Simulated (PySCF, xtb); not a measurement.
C2H12N2Si2, SMILES CN([SiH3])[Si@@H](C)N. The values are those of a single conformer.

Harmonic wavenumbers (cm⁻¹) from GFN2-xTB run with xtb at its own minimum, in rising order: 33, 74, 141, 145, 150, 175, 189, 223, 261, 299, 325, 499, 547, 571, 609, 659, 700, 742, 764, 786, 804, 815, 825, 864, 895, 957, 1099, 1154, 1184, 1377, 1429, 1495, 1501, 1501, 1511, 1521, 2118, 2166, 2202, 2297, 2908, 2981, 2990, 3053, 3060, 3069, 3475, 3511.

Q: What does ωB97X-D3(BJ)/def2-SVP run with PySCF give at its own minimum? (The exact figures need the calculation; the answer reports its results.)

A: 37, 75, 107, 139, 163, 175, 225, 263, 292, 299, 361, 376, 569, 652, 694, 710, 725, 761, 824, 858, 906, 933, 946, 969, 981, 1012, 1146, 1213, 1221, 1282, 1441, 1443, 1463, 1483, 1501, 1552, 2207, 2228, 2232, 2247, 3026, 3062, 3102, 3138, 3164, 3166, 3630, 3728. Paired by order, the mean absolute difference is 61 cm⁻¹ and the zero-point energies are 86.7 and 89.7 kcal/mol.
